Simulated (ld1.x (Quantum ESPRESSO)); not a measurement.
**Logarithmic derivatives: Mn, TM**

manganese, norm-conserving Troullier–Martins (Kleinman–Bylander form), made with ld1.x (Quantum ESPRESSO) 7.5 (PBE, non-relativistic). Core [Ne], reference 3s2 3p6 3d5 4s1 4p0 (charge +1). Waves: 3s (bound): rc 1.45 bohr; 3d (bound): rc 1.95 bohr; 3p (bound): rc 1.25 bohr. Local part: the p channel. Core correction: Bessel-smoothed model core, default radius (core density twice the valence density).

Occupied shells without a wave of their own: 4s. They enter only through the test configuration that unscreens the potential, and ld1.x also counts them in the model core charge.

The phase is arctan(r·u′/u) with u = r·R(r), unwrapped; energies in Ry, scanned from -9 to 5 Ry. A pole is an energy at which the radial function vanishes at the test radius. The pseudo phase is shifted by a multiple of π to meet the all-electron one at the reference energy, and phase errors are pseudo minus all-electron; the curves can meet again beyond the range given. Levels narrower than the energy grid can be missing from the lists of poles.

**Question.** For each channel, where are the poles, and over which energies does the pseudopotential scatter like the atom?

**Answer.**

```csv
channel,radius (bohr),reference energy (Ry),"poles, all-electron","poles, pseudo",unbroken range about the reference energy with phases within 0.05 rad,phase error 1 Ry above the reference energy (rad)
s,2.14,-6.79,"-6.73, 3.44","-6.73, 2.49",below -1.6,-0.000
p,2.14,-4.59,"-4.49, 4.58","-4.49, 4.42",the whole range,-0.000
d,2.14,-1.11,-0.76,-0.76,below 1.1,+0.009
```

The potential misses its own reference levels by up to 0.6 eV. ld1.x takes every shell without a wave as core, so the model core holds the 4s electrons as well and exchange and correlation see them twice. This cancels in the reference configuration, but the file is broken for other ones, and its errors say nothing about a proper core correction.

Phases in the d channel:

```json
{"E (Ry)": "-9.00", "all-electron": "1.411", "pseudo": "1.411"}
{"E (Ry)": "-8.76", "all-electron": "1.409", "pseudo": "1.409"}
{"E (Ry)": "-8.52", "all-electron": "1.407", "pseudo": "1.407"}
{"E (Ry)": "-8.28", "all-electron": "1.404", "pseudo": "1.404"}
{"E (Ry)": "-8.04", "all-electron": "1.401", "pseudo": "1.401"}
{"E (Ry)": "-7.80", "all-electron": "1.399", "pseudo": "1.399"}
{"E (Ry)": "-7.56", "all-electron": "1.396", "pseudo": "1.396"}
{"E (Ry)": "-7.32", "all-electron": "1.393", "pseudo": "1.393"}
{"E (Ry)": "-7.08", "all-electron": "1.389", "pseudo": "1.389"}
{"E (Ry)": "-6.84", "all-electron": "1.386", "pseudo": "1.386"}
{"E (Ry)": "-6.60", "all-electron": "1.382", "pseudo": "1.382"}
{"E (Ry)": "-6.36", "all-electron": "1.378", "pseudo": "1.379"}
{"E (Ry)": "-6.12", "all-electron": "1.374", "pseudo": "1.374"}
{"E (Ry)": "-5.88", "all-electron": "1.370", "pseudo": "1.370"}
{"E (Ry)": "-5.64", "all-electron": "1.365", "pseudo": "1.365"}
{"E (Ry)": "-5.40", "all-electron": "1.360", "pseudo": "1.360"}
{"E (Ry)": "-5.16", "all-electron": "1.355", "pseudo": "1.355"}
{"E (Ry)": "-4.92", "all-electron": "1.348", "pseudo": "1.349"}
{"E (Ry)": "-4.68", "all-electron": "1.342", "pseudo": "1.342"}
{"E (Ry)": "-4.44", "all-electron": "1.335", "pseudo": "1.335"}
{"E (Ry)": "-4.20", "all-electron": "1.326", "pseudo": "1.327"}
{"E (Ry)": "-3.96", "all-electron": "1.317", "pseudo": "1.318"}
{"E (Ry)": "-3.72", "all-electron": "1.307", "pseudo": "1.308"}
{"E (Ry)": "-3.48", "all-electron": "1.295", "pseudo": "1.296"}
{"E (Ry)": "-3.24", "all-electron": "1.281", "pseudo": "1.282"}
{"E (Ry)": "-3.00", "all-electron": "1.264", "pseudo": "1.266"}
{"E (Ry)": "-2.76", "all-electron": "1.244", "pseudo": "1.245"}
{"E (Ry)": "-2.52", "all-electron": "1.217", "pseudo": "1.219"}
{"E (Ry)": "-2.28", "all-electron": "1.181", "pseudo": "1.183"}
{"E (Ry)": "-2.04", "all-electron": "1.126", "pseudo": "1.129"}
{"E (Ry)": "-1.80", "all-electron": "1.033", "pseudo": "1.036"}
{"E (Ry)": "-1.56", "all-electron": "0.823", "pseudo": "0.828"}
{"E (Ry)": "-1.32", "all-electron": "0.094", "pseudo": "0.100"}
{"E (Ry)": "-1.08", "all-electron": "-1.134", "pseudo": "-1.134"}
{"E (Ry)": "-0.84", "all-electron": "-1.512", "pseudo": "-1.510"}
{"E (Ry)": "-0.60", "all-electron": "-1.654", "pseudo": "-1.651"}
{"E (Ry)": "-0.36", "all-electron": "-1.736", "pseudo": "-1.730"}
{"E (Ry)": "-0.12", "all-electron": "-1.795", "pseudo": "-1.786"}
{"E (Ry)": "0.12", "all-electron": "-1.846", "pseudo": "-1.835"}
{"E (Ry)": "0.36", "all-electron": "-1.897", "pseudo": "-1.881"}
{"E (Ry)": "0.60", "all-electron": "-1.952", "pseudo": "-1.929"}
{"E (Ry)": "0.84", "all-electron": "-2.016", "pseudo": "-1.983"}
{"E (Ry)": "1.08", "all-electron": "-2.095", "pseudo": "-2.047"}
{"E (Ry)": "1.32", "all-electron": "-2.200", "pseudo": "-2.128"}
{"E (Ry)": "1.56", "all-electron": "-2.345", "pseudo": "-2.232"}
{"E (Ry)": "1.80", "all-electron": "-2.554", "pseudo": "-2.374"}
{"E (Ry)": "2.04", "all-electron": "-2.853", "pseudo": "-2.573"}
{"E (Ry)": "2.28", "all-electron": "-3.234", "pseudo": "-2.846"}
{"E (Ry)": "2.52", "all-electron": "-3.611", "pseudo": "-3.184"}
{"E (Ry)": "2.76", "all-electron": "-3.904", "pseudo": "-3.529"}
{"E (Ry)": "3.00", "all-electron": "-4.107", "pseudo": "-3.813"}
{"E (Ry)": "3.24", "all-electron": "-4.247", "pseudo": "-4.021"}
{"E (Ry)": "3.48", "all-electron": "-4.346", "pseudo": "-4.169"}
{"E (Ry)": "3.72", "all-electron": "-4.419", "pseudo": "-4.275"}
{"E (Ry)": "3.96", "all-electron": "-4.475", "pseudo": "-4.354"}
{"E (Ry)": "4.20", "all-electron": "-4.519", "pseudo": "-4.415"}
{"E (Ry)": "4.44", "all-electron": "-4.555", "pseudo": "-4.463"}
{"E (Ry)": "4.68", "all-electron": "-4.585", "pseudo": "-4.502"}
{"E (Ry)": "4.92", "all-electron": "-4.611", "pseudo": "-4.534"}
```

Timing: the calculation behind this took 1.2 s of wall time on one thread (processor not recorded).
